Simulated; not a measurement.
Consider the ligand exchange at the Si–C bond: `C[SiH2]C(F)F` + `CCS` → `CCS[SiH2]C` + `FCF`.

Computed with an electronic-structure code on PBE0-D4/def2-TZVP structures; ΔE is electronic, products minus reactants. CCSD(T)/CBS is the MP2 limit (def2-TZVPP, def2-QZVPP) plus CCSD(T) − MP2 in def2-TZVPP, frozen cores. This one scheme is used for every species. DFT in def2-TZVPP. B3LYP here is the variant with VWN-RPA as its local correlation; programs differ in this. One conformer a species, not always the lowest.

`C[SiH2]C(F)F`:

Z-matrix (Å, degrees):
```
C
Si 1 1.865
H 1 1.093 2 111.2
H 1 1.092 2 110.7 3 -120.0
H 1 1.092 2 110.4 3 120.2
C 2 1.921 1 109.0 3 -61.3
H 2 1.487 1 111.7 3 56.5
H 2 1.484 1 112.2 3 -179.6
F 6 1.366 2 110.8 1 -175.9
F 6 1.370 2 109.9 1 -57.6
H 6 1.098 2 114.7 1 62.8
```

`CCS`:

```xyz
9

C     0.755    0.454    0.390
C    -0.652    0.188   -0.103
S    -1.077   -1.570   -0.218
H     0.921   -0.011    1.364
H     0.932    1.529    0.484
H     1.496    0.051   -0.304
H    -1.390    0.594    0.592
H    -0.833    0.663   -1.070
H    -0.153   -1.898   -1.136
```

`CCS[SiH2]C`:

Z-matrix (Å, degrees):
```
C
C 1 1.514
H 1 1.091 2 110.9
H 1 1.092 2 111.4 3 120.1
H 1 1.094 2 110.3 3 -120.0
S 2 1.826 1 114.0 3 -56.9
H 2 1.092 1 110.8 3 60.6
H 2 1.092 1 111.5 3 179.8
Si 6 2.131 2 100.9 1 -76.2
C 9 1.865 6 107.5 2 -171.0
H 9 1.490 6 111.9 2 67.9
H 9 1.491 6 108.6 2 -49.9
H 10 1.092 9 110.7 6 -60.2
H 10 1.092 9 110.8 6 60.1
H 10 1.093 9 110.2 6 -179.7
```

`FCF`:

Cartesian coordinates in Å:
```
F -0.384 -1.234 0.211
C -0.043 0.059 0.015
F 1.209 0.102 -0.494
H -0.733 0.499 -0.711
H -0.049 0.574 0.979
```

(1) Is it downhill or uphill in electronic energy at CCSD(T)/CBS, and by how much? (Estimate.)

(2) What do these levels give: r2SCAN-D4, B2PLYP, PBE, B3LYP, MP2/def2-TZVPP, SCS-MP2/def2-TZVPP, CCSD(T)/def2-TZVPP, MP2/def2-QZVPP, SCS-MP2/def2-QZVPP, HF/CBS(def2), MP2/CBS(def2), CCSD/CBS(def2)? (An estimate is asked.)

Largest T1 diagnostic among the species: 0.012.

Answers

(1) The calculation gave: Downhill: ΔE = -0.93 eV.

(2) The program gave: r2SCAN-D4 -0.91, B2PLYP -0.89, PBE -0.84, B3LYP -0.82, MP2/def2-TZVPP -1.01, SCS-MP2/def2-TZVPP -0.96, CCSD(T)/def2-TZVPP -0.92, MP2/def2-QZVPP -1.02, SCS-MP2/def2-QZVPP -0.96, HF/CBS(def2) -0.92, MP2/CBS(def2) -1.02, CCSD/CBS(def2) -0.92 eV.

From PBE to PBE0 (25 % exact exchange), in def2-TZVPP and without D4, ΔE moves by −0.06 eV. The D4 term adds −0.07 eV with B3LYP and −0.04 eV with PBE0; it sums over pairs of atoms, weighted by their polarisabilities, and B3LYP, whose exchange is more repulsive, gets the larger term.

Wall times of runs on species here (5 to 15 atoms): PBE0-D4/def2-TZVPP single point (4 runs), 0.45 to 2.1 s each on 2 to 4 threads, plus one NVIDIA H100 GPU for one of the runs; r2SCAN-D4/def2-TZVPP single point (4 runs), 0.9 to 3.2 s each on 2 to 4 threads, plus one NVIDIA H100 GPU for one of the runs; MP2/def2-QZVPP single point (3 runs), 4.4 to 16 s each on 2 to 4 threads, plus one NVIDIA H100 GPU for one of the runs; PBE0-D4/def2-TZVP relaxation (4 runs), 2.4 to 26 s each on 2 to 4 threads, plus one NVIDIA H100 GPU for one of the runs; CCSD(T)/def2-QZVPP single point, 17 s on 2 threads; PBE0-D4/def2-TZVP vibrational analysis (2 runs), 7 to 50 s each on 2 to 4 threads. They ran on various AMD EPYC and Intel Xeon processors (where recorded). Some hosts and some GPUs were shared with other jobs. The program was a development build.
